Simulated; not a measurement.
Values are calculated unless marked as measured or tabulated.
All-electron atom: Np4+ in [Hg] 5f3 6p5.75 6d0.25 (fractional occupations, a model configuration). Code: a radial shooting solver on a logarithmic mesh with Libxc functionals. Model: scalar-relativistic Kohn-Sham, revPBE, spin-polarised, spherical densities, finite nucleus; open shells are filled with parallel spins first (spin-orbit coupling, left out, can overturn this in heavy ions); Fermi nuclear charge, rms radius 5.7436 fm.

Local quantities along the radius. ELF = 1/(1 + alpha^2) is the electron localisation function; alpha = (tau - tau_W)/tau_unif compares the Pauli kinetic energy density with that of the uniform gas (summed over spins); r v_xc is r times the local exchange-correlation potential of spin up (hartree bohr); 4 pi r^2 rho is in e/bohr; s = |grad rho|/(2 (3 pi^2)^(1/3) rho^(4/3)) is the reduced gradient. tau is taken from the large components.

r (bohr)	ELF	alpha	r v_xc	4 pi r^2 rho	s
0.001333	0.999	0.02419	-0.1954	33.47	0.8249
0.001551	0.999	0.02655	-0.2108	40.17	0.7786
0.001806	0.999	0.02951	-0.2283	47.88	0.7402
0.002103	0.999	0.03326	-0.2479	56.60	0.7093
0.002448	0.999	0.03810	-0.2693	66.28	0.6853
0.002849	0.998	0.04444	-0.2926	76.79	0.6680
0.003317	0.997	0.05290	-0.3174	87.85	0.6571
0.003862	0.996	0.06446	-0.3434	99.07	0.6527
0.004496	0.994	0.08061	-0.3701	109.9	0.6546
0.005234	0.989	0.1038	-0.3969	119.6	0.6627
0.006044	0.982	0.1357	-0.4217	127.1	0.6760
0.007037	0.967	0.1859	-0.4461	132.5	0.6950
0.008192	0.935	0.2632	-0.4679	134.8	0.7172
0.009537	0.872	0.3831	-0.4860	133.7	0.7379
0.0111	0.758	0.5653	-0.5001	129.8	0.7485
0.01292	0.596	0.8227	-0.5103	124.4	0.7341
0.01505	0.441	1.126	-0.5184	119.7	0.6771
0.01752	0.350	1.363	-0.5305	118.3	0.5707
0.02039	0.342	1.386	-0.5597	122.6	0.4395
0.02374	0.416	1.185	-0.6167	133.7	0.3324
0.02764	0.546	0.9127	-0.6935	150.2	0.2837
0.03192	0.664	0.7114	-0.7679	166.9	0.2905
0.03716	0.735	0.6004	-0.8345	180.0	0.3349
0.04326	0.736	0.5982	-0.8800	183.1	0.3976
0.05036	0.657	0.7223	-0.8996	174.4	0.4560
0.05862	0.503	0.9941	-0.8967	159.0	0.4728
0.06825	0.371	1.302	-0.8927	146.8	0.4040
0.07945	0.366	1.315	-0.9375	146.9	0.2762
0.09249	0.494	1.012	-1.052	159.8	0.2034
0.1077	0.647	0.7389	-1.171	174.2	0.2315
0.1254	0.706	0.6458	-1.240	174.4	0.3216
0.1448	0.637	0.7541	-1.237	155.7	0.4188
0.1685	0.436	1.138	-1.176	127.0	0.4561
0.1962	0.306	1.506	-1.135	109.4	0.3264
0.2284	0.407	1.206	-1.261	112.9	0.1681
0.2659	0.619	0.7838	-1.425	125.4	0.1762
0.3096	0.715	0.6308	-1.517	125.2	0.2880
0.3604	0.669	0.7035	-1.486	103.9	0.4311
0.4195	0.485	1.031	-1.355	73.55	0.5440
0.4884	0.318	1.466	-1.220	51.51	0.4995
0.5686	0.379	1.281	-1.246	42.85	0.3385
0.6619	0.582	0.8480	-1.354	40.03	0.3173
0.7644	0.647	0.7386	-1.389	35.32	0.4112
0.8899	0.556	0.8941	-1.341	27.26	0.5263
1.036	0.418	1.181	-1.260	19.57	0.5745
1.206	0.389	1.253	-1.221	14.53	0.5383
1.404	0.495	1.009	-1.224	11.40	0.5353
1.635	0.613	0.7946	-1.203	8.618	0.6542
1.903	0.628	0.7701	-1.109	5.682	0.9070
2.215	0.512	0.9766	-0.9227	3.085	1.332
2.579	0.284	1.586	-0.6874	1.346	2.032
3.002	0.090	3.189	-0.5513	0.4709	3.224
3.467	0.019	7.266	-0.5196	0.1422	5.235
4.036	0.003	19.36	-0.4511	0.03240	9.215
4.699	0.000	54.41	-0.3210	0.005939	17.20
5.471	0.000	164.2	-0.1922	0.0008630	34.87

On this mesh the ELF has minima near r = 0.020, 0.079, 0.20, 0.49, 1.2 bohr, which separate the shells, and maxima near 0.043 (0.74), 0.13 (0.71), 0.31 (0.72), 0.76 (0.65), 1.9 (0.63).

Run time: the calculation behind this took 0.41 s of wall time on one thread (processor not recorded).
